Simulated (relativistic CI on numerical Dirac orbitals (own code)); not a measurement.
Method of calculation: Dirac-Coulomb-Breit CI, orbitals from a KLI potential per configuration, QED by a radiative potential, unscaled Slater integrals (own radial code, finite nucleus).

Configuration list (outside the closed core [Ar] 3d10): 4s2 4p2, 4s 4p3, 4s2 4p 4d, 4p4, 4s2 4d2, 4s2 4p 4f, 4s 4p2 4d, 4s2 4f2, 4s 4p2 4f, 4p2 4d2, 4s2 4d 4f, 4p3 4d, 4s 4p 4d2, 4p2 4f2, 4p3 4f, 4s 4p 4d 4f, 4s 4p 4f2, 4p2 4d 4f, 4s2 4d 5s, 4s2 4p 5s, 4s2 4f 5s, 4s2 4p 5p, 4p3 5s, 4s 4p 4d 5s, 4s2 4p 5d, 4s 4p2 5s, 4s 4p 4f 5s, 4p2 4d 5s, 4s2 4p 5f, 4s 4p2 5p, 4s2 4p 5g, 4p2 4f 5s, 4s 4p2 5d, 4s2 5s2, 4s 4p2 5f, 4s2 4p 6s. Levels of other configurations are missing.

At this charge energies of transitions that change n are usually good to better than 1 %, and those within a shell (Δn = 0) to a few per cent.

Outline of the computed level scheme of Pa LX. Lowest level of each configuration: 4s2 4p2 3P_0 at 0.000 eV; 4s 4p3 3P°_2 at 431.051 eV; 4s2 4p 4d 3F°_2 at 501.906 eV; 4s 4p2 4d 3D_1 at 647.674 eV; 4s2 4p 4f 3G_3 at 806.914 eV; 4p4 3P_2 at 888.403 eV; 4s 4p2 4f 3F°_2 at 954.497 eV.

Some strong electric-dipole decays among the lowest 45 levels: 4s2 4p 4d 3D°_1 → 4s2 4p2 3P_0 (8.1e+12 s⁻¹); 4s 4p2 4d 3D_2 → 4s 4p3 3P°_2 (6.1e+12 s⁻¹); 4s2 4p 4d 3P°_0 → 4s2 4p2 3P_1 (5.7e+12 s⁻¹); 4s2 4p 4d 3P°_1 → 4s2 4p2 3P_1 (5.3e+12 s⁻¹); 4s2 4p 4d 3F°_3 → 4s2 4p2 1D_2 (4.9e+12 s⁻¹); 4s 4p2 4d 3D_3 → 4s 4p3 3P°_2 (4.6e+12 s⁻¹); 4s2 4p 4d 3D°_2 → 4s2 4p2 1D_2 (4.3e+12 s⁻¹); 4s 4p3 1D°_2 → 4s2 4p2 1D_2 (3.7e+12 s⁻¹).

LS names give the leading component of a level, which can be under half, so a name can repeat, a term be missing and a line seem to break the LS rules.

Time and hardware: the run behind this took 2.9 s (wall time) on one thread (processor not recorded).
